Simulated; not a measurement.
The same redistribution along the group F, Cl, Br.

Calculated with an electronic-structure code (gas phase, PBE0-D4/def2-TZVP geometries, no zero-point term in ΔE). CCSD(T)/CBS is the MP2 limit (def2-TZVPP, def2-QZVPP) plus CCSD(T) − MP2 in def2-TZVPP, frozen cores. This one scheme is used for every species. Functionals use def2-TZVPP. B3LYP here is the variant with VWN-RPA as its local correlation; programs differ in this. For Br outer-core shells are correlated without core-valence functions, which leaves a few kJ/mol of doubt a bond. Scalar relativity is left out up to krypton. Each species was taken in one conformer, which may not be the lowest.

```tsv
reaction	PBE0-D4 (kcal/mol)	MP2/CBS(def2) (kcal/mol)	B3LYP-D4 (kcal/mol)	PBE-D4 (kcal/mol)	CCSD(T)/CBS(def2) (kcal/mol)
`C[SiH2][SiH2]F` + `[SiH3]C1CC1` → `C[SiH2]C1CC1` + `F[SiH2][SiH3]`	-0.7	-0.8	-0.6	-0.6	-0.9
`C[SiH2][SiH2]Cl` + `[SiH3]C1CC1` → `C[SiH2]C1CC1` + `[SiH3][SiH2]Cl`	-0.2	-0.3	-0.2	-0.1	-0.4
`C[SiH2][SiH2]Br` + `[SiH3]C1CC1` → `C[SiH2]C1CC1` + `[SiH3][SiH2]Br`	-0.1	-0.1	0.0	0.0	-0.3
```

Largest T1 diagnostic: 0.012, for `F[SiH2][SiH3]`.

Wall times of runs on species here (8 to 15 atoms): PBE-D4/def2-TZVPP single point (8 runs), 1.2 to 6.5 s each; PBE0-D4/def2-TZVP vibrational analysis (6 runs), 40 s to 7.8 min each. They ran on 2 to 4 threads of various AMD EPYC and Arm Neoverse processors (where recorded). Some hosts were shared with other jobs. The program was a development build.
